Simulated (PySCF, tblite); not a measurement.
Isomers of C7H11 (doublet state). Level: GFN2-xTB in tblite, geometry and Hessian alike; calculated harmonic values, unscaled, isolated species. The method is semi-empirical: single wavenumbers can be off by several per cent or more. One conformer each. Open shells enter through the occupations alone, without spin polarisation, and single modes of such species can be off by tens of per cent.

Electronic energies: B3LYP/pcH-1 single points on the GFN2-xTB geometries (PySCF, gas phase).

```
               SMILES  electronic energy, lowest = 0 (kJ/mol)
       C=C=C(C)C[CH]C                                   167.0
    CC1=[C]CC[C@@H]1C                                   126.4
     CCC1=[C]C[C@H]1C                                   212.8
[CH2]C[C@@H]1C=C(C)C1                                   173.9
 C#C[C@@]([CH2])(C)CC                                   212.1
   CC1=C[CH]C[C@@H]1C                                     0.0
```

Q: How do GFN2-xTB zero-point energies change the relative energies?

A: 
```
               SMILES  ZPE (kJ/mol)  of it from modes above 1550 cm⁻¹  electronic (kJ/mol)  with ZPE, lowest = 0 (kJ/mol)  lowest mode (cm⁻¹)  rings
   CC1=C[CH]C[C@@H]1C         410.5                             197.6                  0.0                            0.0                  78      1
    CC1=[C]CC[C@@H]1C         413.8                             207.7                126.4                          129.7                  71      1
       C=C=C(C)C[CH]C         397.2                             210.2                167.0                          153.8                  35      0
[CH2]C[C@@H]1C=C(C)C1         403.1                             209.4                173.9                          166.5                  82      1
 C#C[C@@]([CH2])(C)CC         397.5                             216.2                212.1                          199.1                  75      0
     CCC1=[C]C[C@H]1C         411.0                             207.9                212.8                          213.2                  45      1
```

The zero-point energies span 16.6 kJ/mol, from `C=C=C(C)C[CH]C` to `CC1=[C]CC[C@@H]1C`. The order is unchanged.

Q: And how do the electronic energies of GFN2-xTB itself compare?

A: `CC1=C[CH]C[C@@H]1C` 0.0; `CC1=[C]CC[C@@H]1C` 133.4; `C=C=C(C)C[CH]C` 224.3; `[CH2]C[C@@H]1C=C(C)C1` 193.4; `C#C[C@@]([CH2])(C)CC` 249.5; `CCC1=[C]C[C@H]1C` 220.2 kJ/mol, lowest = 0. Against the energies above, taken from the same isomer `CC1=C[CH]C[C@@H]1C`, the largest difference is 57.3 kJ/mol.

Q: What do entropy and thermal enthalpy add at 298.15 K and 1 bar (rigid rotor, harmonic oscillator, one conformer each)?

A: 
```tsv
SMILES	point group	symmetry number	S (J/(mol K))	H − H(0) (kJ/mol)	ZPE + H − H(0) − TS (kJ/mol)
CC1=C[CH]C[C@@H]1C	C1	1	361.9	22.81	325.4
CC1=[C]CC[C@@H]1C	C1	1	361.6	22.79	328.8
C=C=C(C)C[CH]C	C1	1	414.7	28.23	301.8
[CH2]C[C@@H]1C=C(C)C1	C1	1	379.0	25.01	315.2
C#C[C@@]([CH2])(C)CC	C1	1	396.1	28.11	307.6
CCC1=[C]C[C@H]1C	C1	1	372.6	23.81	323.7
```

S holds R ln(2S + 1) for the spin.

Wall times with 18 atoms in the input: PySCF (6 runs), 41 to 72 s each. They ran on one thread of various AMD EPYC and Arm Neoverse processors. The times give a sense of scale. The hosts were shared with other jobs.
